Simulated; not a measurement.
Reactions of C3H8AlB, SMILES `B[C](=C)[AlH][CH3]`.

Calculated with an electronic-structure code (gas phase, PBE0-D4/def2-TZVP geometries, no zero-point term in ΔE). CCSD(T)/CBS adds triple-zeta CCSD(T) − MP2 to the extrapolated MP2 energy (def2 sets, frozen cores). This one scheme is used for every species. def2 core potentials past Kr. For Br, Ge, I outer-core shells are correlated without core-valence functions, which leaves a few kJ/mol of doubt a bond. Scalar relativity is left out up to krypton. Each species was taken in one conformer, which may not be the lowest.

```tsv
reaction	HF/CBS(def2) (eV)	CCSD/CBS(def2) (eV)	CCSD(T)/CBS(def2) (eV)
`B[C](=C)[AlH][CH3]` + `[NH2][GeH3]` → `B[NH][GeH3]` + `C=[CH][AlH][CH3]`	-1.29	-1.32	-1.32
`B[C](=C)[AlH][CH3]` + HCl → `BC(=C)Cl` + `[CH3][AlH2]`	0.58	0.63	0.62
`B[C](=C)[AlH][CH3]` + `[SiH3][SiH2]N[SiH2]Cl` → `BN([SiH2][SiH3])[SiH2]Cl` + `C=[CH][AlH][CH3]`	-0.99	-1.05	-1.06
`B[C](=C)[AlH][CH3]` + HI → `[CH3][AlH][I]` + `BC=C`	-1.81	-1.71	-1.69
`B[C](=C)[AlH][CH3]` + HBr → `C=[C](Br)[AlH][CH3]` + BH₃	0.69	0.66	0.65
`B[C](=C)[AlH][CH3]` + `O[SiH2]F` → `BO[SiH2]F` + `C=[CH][AlH][CH3]`	-1.29	-1.18	-1.16
`B[C](=C)[AlH][CH3]` + `N=C(N)F` → `BNC(=N)F` + `C=[CH][AlH][CH3]`	-1.06	-1.08	-1.08
`B[C](=C)[AlH][CH3]` + `OC1NCS1` → `CN1CSC1O` + `B[C](=C)[AlH2]`	0.32	0.39	0.39
`B[C](=C)[AlH][CH3]` + HBr → `[CH3][AlH][Br]` + `BC=C`	-1.94	-1.81	-1.78
`B[C](=C)[AlH][CH3]` + `C[O][AlH][NH2]` → `B[NH][AlH][O]C` + `C=[CH][AlH][CH3]`	-0.89	-1.05	-1.08
```

Largest T1 diagnostic: 0.014, for `BNC(=N)F`.

Wall-clock times of runs on species here (2 to 15 atoms): PBE0-D4/def2-TZVP relaxation (25 runs), 0.65 to 84 s each on 2 to 4 threads, plus one NVIDIA H100 GPU for 2 of the runs; PBE0-D4/def2-TZVP vibrational analysis (19 runs), 1.5 s to 6.3 min each on 2 to 4 threads. They ran on AMD EPYC 7R13 or Arm Neoverse V1 (where recorded). Some hosts and some GPUs were shared, so the times are rough. The program was a development build.
